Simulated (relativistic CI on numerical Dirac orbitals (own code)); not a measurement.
## Ac XIX: sensitivity of the levels to the model

Base calculation: Dirac-Coulomb-Breit CI, KLI orbitals optimised for each configuration, QED by a radiative potential, unscaled Slater integrals.

Configuration list (outside the closed core [Kr] 4d10): 4f14 5s2 5p6 5d3, 4f14 5s2 5p6 5d2 5f, 4f14 5s2 5p5 5d4, 4f14 5s2 5p6 5d2 6s, 4f14 5s2 5p6 5d2 5g, 4f14 5s 5p6 5d4, 4f14 5s2 5p6 5d2 6p, 4f14 5s2 5p5 5d3 5f, 4f14 5s2 5p6 5d 5f 6s, 4f14 5s2 5p6 5d 6s 6p, 4f14 5s2 5p6 5d2 6d, 4f14 5s2 5p5 5d3 5g, 4f14 5s 5p6 5d3 5f, 4f14 5s2 5p5 5d3 6s, 4f14 5s2 5p6 5d2 7s, 4f14 5s2 5p6 5d2 6f, 4f14 5s2 5p6 5d 5f 5g, 4f14 5s2 5p6 5d2 7p, 4f14 5s2 5p5 5d3 6p, 4f14 5s2 5p6 5d 5g 6p, 4f14 5s2 5p6 5d2 7d, 4f13 5s2 5p6 5d4, 4f14 5s2 5p6 5d2 8s, 4f14 5s2 5p6 5d 5f2, 4f14 5s2 5p6 5f3, 4f14 5s2 5p6 5f2 6s, 4f14 5s2 5p6 5f2 5g, 4f14 5s2 5p6 5f2 6p, 4f14 5s2 5p6 5d 6s2, 4f14 5s2 5p6 5f 6s2, 4f14 5s2 5p6 5g 6s2, 4f14 5s2 5p6 6s2 6p, 4f14 5s2 5p6 5d 5f 6p, 4f14 5s2 5p6 5f 6s 6p, 4f14 5s2 5p6 5f 5g 6p, 4f14 5s2 5p6 5f 6p2, 4f14 5s2 5p6 5d 5g2, 4f14 5s2 5p6 5f 5g2, 4f14 5s2 5p6 5g2 6s, 4f14 5s2 5p6 5g3, 4f14 5s2 5p6 5g2 6p, 4f14 5p6 5d5, 4f14 5p5 5d6, 4f14 5s2 5p6 5d 6p2, 4f14 5s2 5p6 6s 6p2, 4f14 5s2 5p6 5g 6p2, 4f14 5s2 5p6 6p3, 4f14 5s2 5p6 5d 5g 6s, 4f14 5s2 5p6 5f 5g 6s, 4f14 5s2 5p6 5g 6s 6p. Double excitations out of closed p, d and f shells are left out; levels of such configurations are missing from the list, as are those of other unlisted configurations, and high levels can miss mixing partners. These lack a partner that the ground configuration has and come out too high: 4f14 5s2 5p5 5d3 5f, 4f14 5s2 5p6 5d2 6d, 4f14 5s2 5p5 5d3 5g, 4f14 5s 5p6 5d3 5f, 4f14 5s2 5p5 5d3 6s.

Variants: (1) QED terms removed; (2) Breit term removed. Shifts of the energy above 4f14 5s2 5p6 5d3 4F_3/2, in cm⁻¹, for the lowest level and the first level of each name with at least 55 % of one term (blank where a level changes its place among those of its configuration and J or its character, or is not in the variant):

```
                     Level    Base   Δ(1)   Δ(2)
   4f14 5s2 5p6 5d3 4F_3/2       0      0      0
   4f14 5s2 5p6 5d3 4F_5/2   49288   -147  +1092
   4f14 5s2 5p6 5d3 4P_1/2   68945   -141  +1086
   4f14 5s2 5p6 5d3 2P_1/2  135040   -293  +2207
  4f14 5s2 5p6 5d3 2H_11/2  138926   -296  +2399
   4f14 5s2 5p6 5d3 2F_7/2  153918   -287  +2285
   4f14 5s2 5p6 5d3 2D_3/2  182487   -331  +2480
4f14 5s2 5p6 5d2 6s 4F_3/2  795626  -2071    +68
4f14 5s2 5p6 5d2 6s 4P_1/2  832613  -2074    +97
 4f14 5s2 5p5 5d4 4I°_15/2  851462   +506  +4048
4f14 5s2 5p6 5d2 6s 4F_7/2  856871  -2221  +1292
```

At this charge energies of transitions that change n are usually good to better than 1 %, and those within a shell (Δn = 0) to a few per cent. Terms inside the open d or f shell come out 10 to 20 % too wide with unscaled integrals.

Ionisation energy from the two ground configurations alone: base 415.734 eV; Breit term removed 415.988 eV. The NIST ASD value (theoretical) is 416 eV.

LS names give the leading component of a level, which can be under half, so a name can repeat, a term be missing and a line seem to break the LS rules.

Time and hardware: 3 timed runs behind this needed 5.5 to 6.4 s of wall time each, on one thread of AMD EPYC 9R45 (Zen 5). The hosts were shared with other jobs, which can slow a run.
